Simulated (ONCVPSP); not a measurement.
**Pu: one change to an ONCV potential, before and after**

ONCVPSP 4.0.1 input, shortened (lines: element, Z, core and valence counts, functional; n l f; lmax; l rc ep ncon nbas qcut; lloc lpopt rc5 dvloc0; l nproj debl; icmod fcfact rcfact), PBE, fully relativistic:

```
  Pu 94.00   13    5        4      upf
    1    0    2.00
    2    0    2.00
    2    1    6.00
    3    0    2.00
    3    1    6.00
    3    2   10.00
    4    0    2.00
    4    1    6.00
    4    2   10.00
    4    3   14.00
    5    0    2.00
    5    1    6.00
    5    2   10.00
    5    3    5.50
    6    0    2.00
    6    1    6.00
    6    2    0.50
    7    0    2.00
    3
    0    2.35    0.00    4    7    4.10
    1    2.90    0.00    4    7    5.80
    2    2.80    0.00    4    7    4.10
    3    1.45    0.00    5    9   13.00
    4    3    1.25    0.00
    0    3    0.70
    1    1    2.60
    2    2    3.50
    3    2    1.30
    0    0.00    0.00
```

Open shells are filled in proportion to 2j + 1.

All-electron outer shells of the reference configuration (PBE, scalar-relativistic, ld1.x):

```tsv
shell	level (eV)	outermost node (bohr)	outermost maximum (bohr)
5d	-108.03	0.41	0.76
6s	-50.50	0.75	1.29
6p	-23.54	0.85	1.56
7s	-4.13	1.68	3.43
5f	-3.53	0.42	0.98
6d	-1.76	1.03	2.38
```

Change: all radii scaled by about 1.12 (s 2.64, p 3.26, d 3.14, f 1.62 bohr); local potential polynomial inside 1.40 bohr (lpopt 3, dvloc0 0 Ha).

Cutoffs: the cutoffs (Ha) at which the residual kinetic energy of the hardest occupied pseudo-wave falls to 1 and 0.1 mHa per electron; they do not see the model core or the augmentation charge, which bear on the density cutoff. Errors are all-electron minus pseudo energies relative to the spin-unpolarised reference configuration.

Problem. Predict the effect on cutoff, ghosts and configuration errors.

Solution. The potential gets softer (59 Ha and 67 Ha → 54 Ha and 61 Ha); the bound ghost in p disappears; of the 4 tests that both files solve, the error grows in 0 and shrinks in 4 by more than 15 % and 0.3 meV (median size 59.3 → 31.2 meV). A larger radius leaves more room for a smooth pseudo-wave, so fewer plane waves are needed. That the errors move this way runs against the usual rule that smaller radii transfer better.

| quantity | base | changed |
| --- | --- | --- |
| cutoff, loose | 59 Ha | 54 Ha |
| cutoff, tight | 67 Ha | 61 Ha |
| loose cutoff by channel | s 7.2 Ha, p 6.9 Ha, d 5.3 Ha, f 59 Ha | s 5.7 Ha, p 7.4 Ha, d 5.3 Ha, f 54 Ha |
| bound ghosts | p3/2 | none |
| GHOST(+) flags under 300 eV | s at 61.2 eV, d5/2 at 136.2 eV, d3/2 at 155.6 eV | s at 81.8 eV |
| error for 5f6 6s2 6p6 6d0 7s2, meV [ΔE -0.54 eV] | +37 | +15 |
| error for 5f6 6s2 6p6 6d0 7s1, meV [ΔE 5.81 eV] | +53 | +27 |
| error for 5f6 6s2 6p6 6d0 7s0, meV [ΔE 17.54 eV] | +66 | +42 |
| error for 5f5 6s2 6p6 6d0 7s2, meV [ΔE 6.45 eV] | +67 | +35 |

 A true bound ghost makes a file unfit for plane-wave use even where its test errors are small: the radial tests pick states by their node count and pass the ghost by.

Cost: of two timed runs behind this, the shorter needed 11 s of wall time and the longer 14 s, on one thread (processor not recorded).
